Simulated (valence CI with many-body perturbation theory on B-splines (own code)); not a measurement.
**E1 line list for Mc¹⁰⁰⁺**

Computed by valence CI with perturbative core correlation (CI+MBPT): five valence electrons over a frozen Dirac-Fock core [Ne], a basis of 9 s, 9 p, 8 d, 6 f, 3 g, 1 h functions for each j, with the one-electron correlation potential Σ1 (screened to all orders), the two-electron term Σ2, the three-electron term Σ3, Breit, model QED; selected single and double excitations, second order for the rest (own B-spline code, finite nucleus).

No measured spectrum was set against this ion. As an estimate, large intervals hold to a few tenths of a per cent, small ones and those within an open d or f shell to about a per cent. Among the levels kept, up to 630 cm⁻¹ of a level comes from second order outside the variational space, and about a tenth of that is noise between levels of different J, which matters for small intervals. The start configuration was taken from a lighter ion of the sequence.

Lines 151 to 200 of 223 in falling wavelength, among levels below 5107.1 eV, chosen from the strongest by gf and those to the six lowest levels. Wavelengths and rates use the calculated energies. Electric multipoles are in the length gauge, E1 and E2 with the static RPA response of the core. Weak lines are less certain than strong ones. Lines between different terms over intervals too small for the method are left out, as are lines whose strength nearly cancels. The highest levels of a list are the least certain.

Levels are named by their leading jj configuration (3d3/2^4 stands for four electrons in 3d with j = 3/2), which in mixed levels can hold well under half, so a name can repeat and another be missing. Letters in brackets count levels of one name in rising energy.

```
λ vac (Å)                               Upper                               Lower   A (s⁻¹)  S (a.u.) with core polarisation  S without
    11.45  (3s^2 3p1/2 3d3/2 3d5/2) J=3/2 [a]  (3s^2 3p1/2 3p3/2 3d3/2) J=3/2 [a]  3.86e+11                         1.14e-03   1.15e-03
    11.33  (3s^2 3p1/2 3p3/2 3d5/2) J=3/2 [b]          (3s^2 3p1/2 3p3/2^2) J=3/2  4.62e+09                         1.33e-05   1.34e-05
    11.30      (3s^2 3p1/2 3p3/2 3d5/2) J=1/2          (3s^2 3p1/2 3p3/2^2) J=3/2  4.73e+11                         6.74e-04   6.79e-04
    11.27  (3s^2 3p1/2 3d3/2 3d5/2) J=5/2 [a]          (3s 3p1/2^2 3p3/2^2) J=5/2  1.53e+11                         6.48e-04   6.54e-04
    11.22  (3s^2 3p1/2 3d3/2 3d5/2) J=7/2 [a]          (3s 3p1/2^2 3p3/2^2) J=5/2  7.39e+10                         4.12e-04   4.15e-04
    11.18  (3s 3p1/2^2 3p3/2 3d5/2) J=3/2 [b]          (3s 3p1/2^2 3p3/2^2) J=5/2  1.89e+11                         5.23e-04   5.27e-04
    11.04          (3s 3p1/2^2 3d3/2^2) J=3/2          (3s^2 3p1/2 3p3/2^2) J=1/2  2.28e+08                         6.04e-07   6.08e-07
    10.76          (3s 3p1/2^2 3d3/2^2) J=3/2          (3s^2 3p1/2 3p3/2^2) J=5/2  1.14e+08                         2.79e-07   2.82e-07
    10.61          (3s 3p1/2^2 3d3/2^2) J=3/2          (3s^2 3p1/2 3p3/2^2) J=3/2  1.11e+07                         2.61e-08   2.62e-08
    10.58          (3s 3p1/2^2 3d3/2^2) J=5/2          (3s^2 3p1/2 3p3/2^2) J=5/2  7.84e+07                         2.75e-07   2.77e-07
    10.48          (3s 3p1/2^2 3d3/2^2) J=1/2          (3s^2 3p1/2 3p3/2^2) J=1/2  5.54e+07                         6.30e-08   6.34e-08
    10.44          (3s 3p1/2^2 3d3/2^2) J=5/2          (3s^2 3p1/2 3p3/2^2) J=3/2  5.72e+08                         1.93e-06   1.94e-06
    10.10          (3s 3p1/2^2 3d3/2^2) J=1/2          (3s^2 3p1/2 3p3/2^2) J=3/2  9.14e+07                         9.28e-08   9.36e-08
    5.144          (3s^2 3p1/2 3p3/2^2) J=3/2          (3s^2 3p1/2^2 3d5/2) J=5/2  2.72e+07                         7.30e-09   7.57e-09
    5.110          (3s^2 3p1/2 3p3/2^2) J=5/2          (3s^2 3p1/2^2 3d5/2) J=5/2  4.20e+09                         1.66e-06   1.68e-06
    4.067          (3s^2 3p1/2 3p3/2^2) J=3/2          (3s^2 3p1/2^2 3d3/2) J=3/2  2.28e+08                         3.03e-08   3.02e-08
    4.046          (3s^2 3p1/2 3p3/2^2) J=5/2          (3s^2 3p1/2^2 3d3/2) J=3/2  1.10e+11                         2.15e-05   2.17e-05
    4.008          (3s^2 3p1/2 3p3/2^2) J=1/2          (3s^2 3p1/2^2 3d3/2) J=3/2  1.40e+10                         8.89e-07   8.98e-07
    3.927  (3s 3p1/2^2 3p3/2 3d3/2) J=5/2 [a]          (3s^2 3p1/2^2 3d5/2) J=5/2  1.85e+09                         3.32e-07   3.32e-07
    3.924  (3s 3p1/2^2 3p3/2 3d3/2) J=3/2 [a]          (3s^2 3p1/2^2 3d5/2) J=5/2  2.38e+09                         2.84e-07   2.88e-07
    3.903      (3s 3p1/2^2 3p3/2 3d3/2) J=7/2          (3s^2 3p1/2^2 3d5/2) J=5/2  3.04e+11                         7.14e-05   7.23e-05
    3.870  (3s 3p1/2^2 3p3/2 3d3/2) J=3/2 [b]          (3s^2 3p1/2^2 3d5/2) J=5/2  3.46e+10                         3.96e-06   4.00e-06
    3.864          (3s^2 3p1/2 3d3/2^2) J=5/2          (3s^2 3p1/2^2 3d5/2) J=5/2  3.66e+10                         6.25e-06   6.32e-06
    3.807  (3s 3p1/2^2 3p3/2 3d3/2) J=5/2 [b]          (3s^2 3p1/2^2 3d5/2) J=5/2  1.20e+10                         1.96e-06   1.98e-06
    3.706          (3s^2 3p1/2 3d3/2^2) J=3/2          (3s^2 3p1/2^2 3d5/2) J=5/2  2.91e+10                         2.92e-06   2.96e-06
    3.267  (3s 3p1/2^2 3p3/2 3d3/2) J=5/2 [a]          (3s^2 3p1/2^2 3d3/2) J=3/2  7.88e+11                         8.14e-05   8.23e-05
    3.265  (3s 3p1/2^2 3p3/2 3d3/2) J=3/2 [a]          (3s^2 3p1/2^2 3d3/2) J=3/2  5.90e+12                         4.05e-04   4.09e-04
    3.263      (3s 3p1/2^2 3p3/2 3d5/2) J=5/2          (3s^2 3p1/2^2 3d5/2) J=5/2  1.99e+13                         2.05e-03   2.07e-03
    3.261          (3s 3p1/2^2 3p3/2^2) J=5/2          (3s^2 3p1/2^2 3p3/2) J=3/2  2.74e+13                         2.81e-03   2.84e-03
    3.259  (3s 3p1/2^2 3p3/2 3d3/2) J=1/2 [a]          (3s^2 3p1/2^2 3d3/2) J=3/2  8.96e+11                         3.06e-05   3.10e-05
    3.253  (3s 3p1/2^2 3p3/2 3d5/2) J=7/2 [a]          (3s^2 3p1/2^2 3d5/2) J=5/2  2.14e+12                         2.91e-04   2.94e-04
    3.245  (3s 3p1/2^2 3p3/2 3d5/2) J=3/2 [a]          (3s^2 3p1/2^2 3d5/2) J=5/2  1.43e+13                         9.63e-04   9.72e-04
    3.234  (3s 3p1/2^2 3p3/2 3d5/2) J=7/2 [b]          (3s^2 3p1/2^2 3d5/2) J=5/2  7.57e+13                         1.01e-02   1.02e-02
    3.228  (3s^2 3p1/2 3p3/2 3d3/2) J=3/2 [a]          (3s^2 3p1/2^2 3p3/2) J=3/2  3.93e+13                         2.61e-03   2.63e-03
    3.227  (3s 3p1/2^2 3p3/2 3d3/2) J=3/2 [b]          (3s^2 3p1/2^2 3d3/2) J=3/2  3.91e+13                         2.59e-03   2.62e-03
    3.223          (3s^2 3p1/2 3d3/2^2) J=5/2          (3s^2 3p1/2^2 3d3/2) J=3/2  3.40e+13                         3.37e-03   3.40e-03
    3.217  (3s^2 3p1/2 3d3/2 3d5/2) J=5/2 [a]          (3s^2 3p1/2^2 3d5/2) J=5/2  9.16e+12                         9.03e-04   9.09e-04
    3.217          (3s 3p1/2^2 3p3/2^2) J=1/2          (3s^2 3p1/2^2 3p3/2) J=3/2  4.11e+13                         1.35e-03   1.36e-03
    3.214  (3s^2 3p1/2 3p3/2 3d3/2) J=5/2 [a]          (3s^2 3p1/2^2 3p3/2) J=3/2  9.85e+10                         9.68e-06   9.74e-06
    3.213  (3s^2 3p1/2 3d3/2 3d5/2) J=7/2 [a]          (3s^2 3p1/2^2 3d5/2) J=5/2  3.85e+12                         5.04e-04   5.09e-04
    3.210  (3s 3p1/2^2 3p3/2 3d5/2) J=3/2 [b]          (3s^2 3p1/2^2 3d5/2) J=5/2  4.81e+13                         3.14e-03   3.17e-03
    3.208  (3s 3p1/2^2 3p3/2 3d3/2) J=1/2 [b]          (3s^2 3p1/2^2 3d3/2) J=3/2  9.03e+13                         2.94e-03   2.97e-03
    3.206  (3s^2 3p1/2 3p3/2 3d3/2) J=1/2 [a]          (3s^2 3p1/2^2 3p3/2) J=3/2  1.94e+12                         6.31e-05   6.35e-05
    3.205  (3s^2 3p1/2 3p3/2 3d3/2) J=3/2 [b]          (3s^2 3p1/2^2 3p3/2) J=3/2  2.82e+13                         1.83e-03   1.85e-03
    3.204  (3s^2 3p1/2 3d3/2 3d5/2) J=5/2 [b]          (3s^2 3p1/2^2 3d5/2) J=5/2  2.06e+13                         2.01e-03   2.03e-03
    3.199  (3s^2 3p1/2 3d3/2 3d5/2) J=3/2 [a]          (3s^2 3p1/2^2 3d5/2) J=5/2  4.88e+12                         3.15e-04   3.19e-04
    3.184  (3s 3p1/2^2 3p3/2 3d3/2) J=5/2 [b]          (3s^2 3p1/2^2 3d3/2) J=3/2  2.80e+14                         2.68e-02   2.70e-02
    3.146  (3s^2 3p1/2 3p3/2 3d3/2) J=5/2 [b]          (3s^2 3p1/2^2 3p3/2) J=3/2  2.61e+14                         2.41e-02   2.43e-02
    3.131  (3s^2 3p1/2 3d3/2 3d5/2) J=5/2 [c]          (3s^2 3p1/2^2 3d5/2) J=5/2  4.50e+14                         4.09e-02   4.13e-02
    3.129  (3s^2 3p1/2 3d3/2 3d5/2) J=7/2 [b]          (3s^2 3p1/2^2 3d5/2) J=5/2  3.93e+14                         4.76e-02   4.81e-02
```

Cost: the run behind this took 2.7 min on one thread of Arm Neoverse V1. The host was shared, so the time is rough.
